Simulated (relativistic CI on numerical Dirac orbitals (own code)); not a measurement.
Fr71+: q coefficients and field-shift factors

Method of calculation: Dirac-Coulomb-Breit CI, orbitals from a KLI potential per configuration, derivatives by finite differences, unscaled Slater integrals, QED left out (own radial code, finite nucleus).

CI space (outside the closed core [Ne]): 3s2 3p4, 3s2 3p3 3d, 3s 3p5, 3s2 3p2 3d2, 3p6, 3s 3p4 3d, 3p4 3d2, 3s 3p3 3d2. Levels of other configurations are missing.

With x = (α/α₀)² − 1 an excitation energy changes as ω = ω₀ + qx; K = 2q/ω₀ is the relative enhancement. Terms are leading LS components, so labels can repeat. The field-shift factor is F = δν/δ⟨r²⟩ for the transition from the lowest level.

Lowest level 3s2 3p4 3P_2.

| Level | ω₀ (cm⁻¹) | q (cm⁻¹) | K | F (GHz/fm²) |
| --- | --- | --- | --- | --- |
| 3s2 3p4 1S_0 | 199387 | 16750 | 0.168 | 7.24 |
| 3s2 3p3 3d 3D°_2 | 2366309 | 186400 | 0.158 | 68.2 |
| 3s2 3p3 3d 3P°_0 | 2456188 | 203200 | 0.165 | 66.7 |
| 3s2 3p3 3d 3D°_1 | 2458140 | 199600 | 0.162 | 44.6 |
| 3s2 3p3 3d 3F°_3 | 2458391 | 186100 | 0.151 | 76.5 |
| 3s2 3p3 3d 3F°_4 | 3772273 | 1.589e+06 | 0.842 | 151 |
| 3s2 3p3 3d 3D°_2 | 3858219 | 1.627e+06 | 0.843 | 75.8 |
| 3s2 3p3 3d 3D°_3 | 4040302 | 1.62e+06 | 0.802 | 130 |
| 3s2 3p3 3d 3D°_1 | 4156780 | 1.637e+06 | 0.788 | 125 |
| 3s2 3p2 3d2 3F_2 | 4814733 | 393300 | 0.163 | 110 |
| 3s2 3p2 3d2 3P_0 | 5075516 | 424800 | 0.167 | 109 |
| 3s2 3p4 3P_1 | 6211110 | 8.39e+06 | 2.7 | -2770 |
| 3s2 3p2 3d2 3F_3 | 6276491 | 1.825e+06 | 0.581 | 157 |

At this charge energies of transitions that change n are usually good to better than 1 %, and those within a shell (Δn = 0) to a few per cent.
